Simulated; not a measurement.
Intended: Cl3OTa (SMILES [O]=[Ta]([Cl])([Cl])[Cl]), singlet, at a GFN2-xTB geometry (such geometries of metal compounds can be far from the true shape) (core potentials on Ta), the program with B3LYP/def2-SV(P).

Here is a job for the program.
Input:
```yaml
crystal:
  periodic: [false, false, false]
  atoms:
    - {symbol: Ta, position_ang: [0.15665099, 0.08849969, -0.15002696]}
    - {symbol: O, position_ang: [1.28874592, 0.72807464, -1.23425093]}
    - {symbol: Cl, position_ang: [1.08693711, -0.91589593, 1.59030402]}
    - {symbol: Cl, position_ang: [-1.17072286, -1.42716546, -1.06863054]}
    - {symbol: Cl, position_ang: [-1.19536069, 1.62040996, 0.70338389]}
basis:
  gaussian:
    orbitals: def2-SV_P_.json
hamiltonian:
  xc: b3lyp
scf: {max_iter: 200}
```
The basis file holds def2-SV(P) in the JSON format of the Basis Set Exchange.

What the program printed (banner, timings and long lists left out):

```
Error: invalid value for `basis.gaussian`: such a run doesn't read scf.max_iter; remove what it names
```

What went wrong, and how is it mended?

A plane-wave key was typed in a Gaussian-basis run. The program stops before any SCF cycle: `Error: invalid value for 'basis.gaussian': such a run doesn't read scf.max_iter; remove what it names`. Mend: drop it.
```diff
   xc: b3lyp
-scf: {max_iter: 200}
```
The mended run converges to -1512.63845 Eh.
